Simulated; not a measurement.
Species: neutral cerium. Configuration: [Xe] 4f1 5d1 6s2.

Calculated with a radial shooting solver on a logarithmic mesh with Libxc functionals: scalar-relativistic Kohn-Sham, SCAN, spin-polarised, spherical densities, finite nucleus; open shells are filled with parallel spins first (spin-orbit coupling, left out, can overturn this in heavy ions); meta-GGA in the generalised Kohn-Sham scheme; Fermi nuclear charge, rms radius 4.8771 fm.

Energy parts (hartree):
| part | energy |
|---|---|
| total | -8861.6186 |
| kinetic | 9392.1875 |
| electron-nucleus | -21462.9121 |
| Hartree | 3419.4111 |
| exchange-correlation | -210.3050 |

Orbitals (lengths in bohr, moments of r in powers of bohr):
1s up: occ. 1; eigenvalue (hartree) -1482.191; <r^4> 1.778e-06
1s down: occ. 1; eigenvalue (hartree) -1482.191; <r^4> 1.778e-06
2s up: occ. 1; eigenvalue (hartree) -238.0613; <r^4> 0.0002929
2s down: occ. 1; eigenvalue (hartree) -238.0602; <r^4> 0.0002929
2p up: occ. 3; eigenvalue (hartree) -213.0631; <r^4> 0.0002148
2p down: occ. 3; eigenvalue (hartree) -213.0623; <r^4> 0.0002148
3s up: occ. 1; eigenvalue (hartree) -51.58146; <r^4> 0.01183
3s down: occ. 1; eigenvalue (hartree) -51.56973; <r^4> 0.01183
3p up: occ. 3; eigenvalue (hartree) -43.56856; <r^4> 0.01241
3p down: occ. 3; eigenvalue (hartree) -43.55642; <r^4> 0.01240
3d up: occ. 5; eigenvalue (hartree) -32.21168; <r^4> 0.01037
3d down: occ. 5; eigenvalue (hartree) -32.20127; <r^4> 0.01035
4s up: occ. 1; eigenvalue (hartree) -10.57097; <r^4> 0.3047
4s down: occ. 1; eigenvalue (hartree) -10.53615; <r^4> 0.3047
4p up: occ. 3; eigenvalue (hartree) -7.94034; <r^4> 0.4003
4p down: occ. 3; eigenvalue (hartree) -7.90439; <r^4> 0.4003
4d up: occ. 5; eigenvalue (hartree) -4.14933; <r^4> 0.6752
4d down: occ. 5; eigenvalue (hartree) -4.11065; <r^4> 0.6766
5s up: occ. 1; eigenvalue (hartree) -1.54597; <r^4> 9.997
5s down: occ. 1; eigenvalue (hartree) -1.52266; <r^4> 9.971
5p up: occ. 3; eigenvalue (hartree) -0.89162; <r^4> 19.40
5p down: occ. 3; eigenvalue (hartree) -0.86419; <r^4> 18.93
4f up: occ. 1; eigenvalue (hartree) -0.20125; <r^4> 8.500
6s up: occ. 1; eigenvalue (hartree) -0.14741; <r^4> 611.2
6s down: occ. 1; eigenvalue (hartree) -0.13062; <r^4> 865.3
5d up: occ. 1; eigenvalue (hartree) -0.12707; <r^4> 203.5

The highest occupied level is 5d up at -3.458 eV. Summed over all electrons, <r^2> = 93.84 bohr^2, which gives a Langevin (diamagnetic) susceptibility term of -74.3 x 10^-6 cm^3/mol.

Empty levels of this run are not shown, since the potential may be unsettled where no density lies.

Run time: the run behind this needed 0.6 s (wall time) on one thread (processor not recorded).
